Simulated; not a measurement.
A set of 12 reactions (ligand exchange), with CCSD(T)/CBS values in kJ/mol:

```csv
reaction,ΔE
`NC[SiH2]P` + NH₃ → `N[SiH2]P` + CH₃NH₂,-51.8
`CBNC` + H–F → `CNBF` + CH₄,-132.2
`C[CH2][In]([OH])[Cl]` + H₂S → `[OH][In]([SH])[Cl]` + `CC`,-104.0
`[NH2][Zn][AlH][Cl]` + H–F → `[NH2][Zn][AlH][F]` + HCl,-16.5
`[AlH2][SiH]1C[SiH2]N1` + `O=CN[SiH3]` → `O=C[N]([AlH2])[SiH3]` + `C1[SiH2]N[SiH2]1`,-105.5
`C=C[Si](O)(O)O[SiH3]` + CH₃OH → `CO[Si](O)(O)O[SiH3]` + `C=C`,-113.9
`N[SiH2][O][GeH3]` + `BO` → `BO[SiH2]N` + `[OH][GeH3]`,19.1
`BC(F)Br` + `O[SiH](O)[SiH3]` → `BO[SiH](O)[SiH3]` + `FCBr`,-112.9
`NBC[SiH2]Cl` + `O[SiH2]O` → `O[SiH2]O[SiH2]Cl` + `CBN`,-104.1
`N[SiH](O)O` + `[OH][GeH3]` → `O[SiH](O)[O][GeH3]` + NH₃,-68.2
`C[CH2][GeH]([F])[Cl]` + H–F → `[F][GeH]([F])[Cl]` + `CC`,-57.4
`O[SiH2]C=S` + `[CH3][AlH][OH]` → `[CH3][AlH][O][SiH2]O` + `C=S`,-122.7
```

Program: an electronic-structure code. Geometries: PBE0-D4/def2-TZVP. ΔE: electronic, gas phase. CCSD(T)/CBS is the MP2 limit (def2-TZVPP, def2-QZVPP) plus CCSD(T) − MP2 in def2-TZVPP, frozen cores. This one scheme is used for every species. DFT in def2-TZVPP. B3LYP here is the variant with VWN-RPA as its local correlation; programs differ in this. Elements past krypton have def2 core potentials. For Br, Ge, In outer-core shells are correlated without core-valence functions, which leaves a few kJ/mol of doubt a bond. Scalar relativity is left out up to krypton. Each species was taken in one conformer, which may not be the lowest. Close contacts that the SMILES don't draw, and that count in the energies: Br···B 2.28 Å in `BC(F)Br`.

Give the mean, mean absolute and largest difference (level minus CCSD(T)/CBS, kJ/mol) for: PBE0-D4, B3LYP-D4, ωB97X-V, ωB97M-V, PBE, PBE0, B3LYP, HF/def2-TZVPP, MP2/def2-TZVPP, SCS-MP2/def2-TZVPP, CCSD(T)/def2-TZVPP, SCS-MP2/def2-QZVPP, HF/CBS(def2), MP2/CBS(def2). (Best estimate.)

The program gave:
| level | mean | mean absolute | largest |
| --- | --- | --- | --- |
| PBE0-D4 | 4.5 | 6.6 | 17.0 |
| B3LYP-D4 | -3.3 | 4.2 | -13.1 |
| ωB97X-V | -2.6 | 3.9 | -15.0 |
| ωB97M-V | -2.1 | 3.1 | -11.6 |
| PBE | 6.5 | 10.5 | 23.5 |
| PBE0 | 3.3 | 7.3 | 18.3 |
| B3LYP | -5.5 | 7.6 | -23.3 |
| HF/def2-TZVPP | -18.3 | 18.3 | -35.4 |
| MP2/def2-TZVPP | -1.2 | 1.9 | -10.5 |
| SCS-MP2/def2-TZVPP | -5.0 | 5.1 | -12.2 |
| CCSD(T)/def2-TZVPP | -1.5 | 1.9 | -7.2 |
| SCS-MP2/def2-QZVPP | -4.6 | 4.6 | -9.6 |
| HF/CBS(def2) | -19.7 | 19.7 | -38.5 |
| MP2/CBS(def2) | 0.3 | 2.1 | -9.4 |

The largest T1 diagnostic in the set is 0.016, for `C=S` (customary mark 0.02).

CCSD(T)/CBS is a level of theory with its own doubt, and the functionals carry their triple-zeta basis error, so these figures describe this set and don't rank the functionals.

Wall-clock times of runs on species here (2 to 15 atoms): PBE0-D4/def2-TZVPP single point (43 runs), 0.15 to 6 s each on 2 to 4 threads, plus one NVIDIA H100 GPU for 2 of the runs; wB97X-V/def2-TZVPP single point (43 runs), 0.4 to 14 s each on 2 to 4 threads, plus one NVIDIA H100 GPU for 2 of the runs; CCSD(T)/def2-QZVPP single point (15 runs), 0.75 s to 4.8 min each on 2 to 4 threads, plus one NVIDIA H100 GPU for 5 of the runs; PBE0-D4/def2-TZVP vibrational analysis (32 runs), 1.2 s to 3.6 min each on 2 to 4 threads, plus one NVIDIA H100 GPU for one of the runs. They ran on various AMD EPYC, Arm Neoverse and Intel Xeon processors (where recorded). Some hosts and some GPUs were shared, so the times are rough. The program was a development build.
